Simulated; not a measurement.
Values are calculated unless marked as measured or tabulated.
All-electron atom: Cm3.5+ in [Rn] 5f5.5 7p1 (fractional occupations, a model configuration). Level of theory: scalar-relativistic Kohn-Sham, PBE, spin-unpolarised, spherical densities, finite nucleus; Fermi nuclear charge, rms radius 5.8153 fm (a radial shooting solver on a logarithmic mesh with Libxc functionals).

Radial electron density D(r) = 4 pi r^2 rho(r):

```
   r/bohr * D(r) (the largest magnitude, 190, reaches the edge; | marks zero)
0.0009827 |       *
 0.001153 |         *
 0.001342 |          *
 0.001575 |             *
 0.001849 |               *
 0.002169 |                  *
 0.002526 |                     *
 0.002964 |                         *
 0.003478 |                            *
 0.004049 |                                *
 0.004752 |                                   *
 0.005576 |                                     *
 0.006544 |                                       *
 0.007618 |                                        *
  0.00894 |                                       *
  0.01049 |                                      *
  0.01231 |                                    *
  0.01433 |                                   *
  0.01682 |                                   *
  0.01974 |                                    *
  0.02316 |                                        *
  0.02696 |                                             *
  0.03164 |                                                   *
  0.03713 |                                                      *
  0.04323 |                                                      *
  0.05073 |                                                  *
  0.05953 |                                             *
  0.06986 |                                           *
  0.08133 |                                             *
  0.09544 |                                                  *
    0.112 |                                                     *
   0.1314 |                                                 *
    0.153 |                                         *
   0.1796 |                                  *
   0.2107 |                                 *
   0.2453 |                                     *
   0.2879 |                                      *
   0.3378 |                                *
   0.3964 |                      *
   0.4615 |               *
   0.5416 |             *
   0.6356 |            *
   0.7458 |          *
   0.8683 |        *
    1.019 |     *
    1.196 |    *
    1.403 |   *
    1.634 | *
    1.917 |*
     2.25 |*
    2.619 *
    3.073 *
    3.607 *
    4.232 *
    4.927 *
    5.782 *
    6.785 *
    7.963 *
```

D(r) has 4 maxima, at r = 0.00787, 0.0399, 0.112, 0.272 bohr, and minima at 0.0162, 0.0704, 0.196 bohr, inside which lie 1.83, 10.81, 30.21 electrons.

Timing: the calculation behind this took 0.17 s of wall time on one thread (processor not recorded).
